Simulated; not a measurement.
The uranium ion U1.875+, configuration [Ar] 3d10 4s1.125 4p6 4d10 4f14 5s2 5p6 5d10 5f3 6s2 6p6 7s2 (fractional occupations, a model configuration). Calculated with a radial shooting solver on a logarithmic mesh with Libxc functionals: Dirac Kohn-Sham, LDA (Slater exchange, Perdew-Wang correlation), spin-unpolarised, spherical densities, finite nucleus; open shells fill j = l - 1/2 first; Fermi nuclear charge, rms radius 5.8571 fm.

Spin-orbit splittings of the eigenvalues, e(l+1/2) - e(l-1/2), with zeta = 2 splitting/(2l+1) and mean radii in bohr:

| shell | occ. | splitting (eV) | zeta (eV) | <r> j=l-1/2 | <r> j=l+1/2 |
|---|---|---|---|---|---|
| 2p | 6 | 3824 | 2549 | 0.04578 | 0.05600 |
| 3p | 6 | 881.3 | 587.5 | 0.1383 | 0.1566 |
| 3d | 10 | 179.1 | 71.64 | 0.1350 | 0.1405 |
| 4p | 6 | 231.6 | 154.4 | 0.3175 | 0.3538 |
| 4d | 10 | 42.83 | 17.13 | 0.3500 | 0.3608 |
| 4f | 14 | 11.25 | 3.215 | 0.3486 | 0.3538 |
| 5p | 6 | 56.35 | 37.57 | 0.6869 | 0.7647 |
| 5d | 10 | 8.497 | 3.399 | 0.8519 | 0.8792 |
| 5f | 3 | ? | ? | 1.296 | 1.325 |
| 6p | 6 | 9.887 | 6.591 | 1.591 | 1.804 |

Estimate the 5f splitting.

Answer. 1.044 eV (zeta = 0.2982 eV).

The calculation behind this took 0.2 s of wall time on one thread (processor not recorded).
